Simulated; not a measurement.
Isolated molecules relaxed with PBE0-D4/def2-TZVP; ΔE leaves out vibrations. CCSD(T)/CBS is the MP2 limit (def2-TZVPP, def2-QZVPP) plus CCSD(T) − MP2 in def2-TZVPP, frozen cores. DFT in def2-TZVPP. B3LYP here is the variant with VWN-RPA as its local correlation; programs differ in this. Each species was taken in one conformer, which may not be the lowest.

Reaction (ligand exchange at a B–S bond): `O[SiH2]SBF` + `OCS` → `FBOCS` + `O[SiH2]S`

`O[SiH2]SBF`:

```xyz
9

O    -0.723   -1.783   -0.081
Si   -1.005   -0.234   -0.535
S     0.804    0.855   -0.939
B     1.369    1.025    0.764
F     2.528    1.621    0.982
H    -0.214   -2.343   -0.670
H    -1.739    0.380    0.588
H    -1.759   -0.152   -1.810
H     0.739    0.631    1.701
```

`OCS`:

```xyz
7

O    -0.848    0.563    0.713
C     0.232    0.254   -0.131
S    -0.200   -1.088   -1.240
H    -0.566    1.257    1.318
H     0.489    1.087   -0.796
H     1.125   -0.023    0.439
H    -0.233   -2.050   -0.305
```

`FBOCS`:

Z-matrix (Å, degrees):
```
C
S 1 1.802
O 1 1.407 2 113.7
H 1 1.093 2 105.1 3 -122.2
H 1 1.088 2 110.0 3 120.5
H 2 1.343 1 96.3 3 -68.5
B 3 1.347 1 120.9 2 -90.2
F 7 1.321 3 117.3 1 177.6
H 7 1.197 3 122.9 1 -3.5
```

`O[SiH2]S`:

```xyz
7

O    -0.477   -0.600    1.293
Si   -0.097    0.511    0.145
S     0.399   -0.352   -1.741
H    -1.136   -1.259    1.064
H    -1.237    1.402   -0.187
H     1.040    1.262    0.718
H     1.508   -0.965   -1.291
```

Task: Is it downhill or uphill in electronic energy at CCSD(T)/CBS, and by how much? (Best estimate.)

Result: the program gave: Downhill: ΔE = -79.9 kJ/mol.

Task: What do these levels give: r2SCAN-D4, ωB97M-V, PBE0, B3LYP, SCS-MP2/def2-QZVPP, CCSD/CBS(def2)? (Best estimate.)

Result: the program gave: r2SCAN-D4 -79.8, ωB97M-V -82.7, PBE0 -76.6, B3LYP -86.4, SCS-MP2/def2-QZVPP -81.9, CCSD/CBS(def2) -82.2 kJ/mol.

Largest T1 diagnostic among the species: 0.013.

In def2-TZVPP, CCSD(T) changes the Hartree–Fock value by +11.8 kJ/mol (the triples alone add +2.3 kJ/mol) and MP2 changes it by +15.0 kJ/mol.

Wall times of runs on species here (7 to 9 atoms): PBE0-D4/def2-TZVPP single point (4 runs), 1.2 to 6 s each on 2 to 4 threads; r2SCAN-D4/def2-TZVPP single point (4 runs), 1.9 to 9 s each on 2 to 4 threads; B97M-V/def2-TZVPP single point (3 runs), 3.3 to 18 s each on 2 threads; MP2/def2-QZVPP single point (4 runs), 7.5 to 29 s each on 2 to 4 threads; CCSD(T)/def2-TZVPP single point (4 runs), 12 s to 2.1 min each on 2 to 4 threads; PBE0-D4/def2-TZVP vibrational analysis (3 runs), 35 s to 5.4 min each on 2 threads. They ran on various AMD EPYC and Intel Xeon processors. The hosts were shared, so the times are rough. The program was a development build.
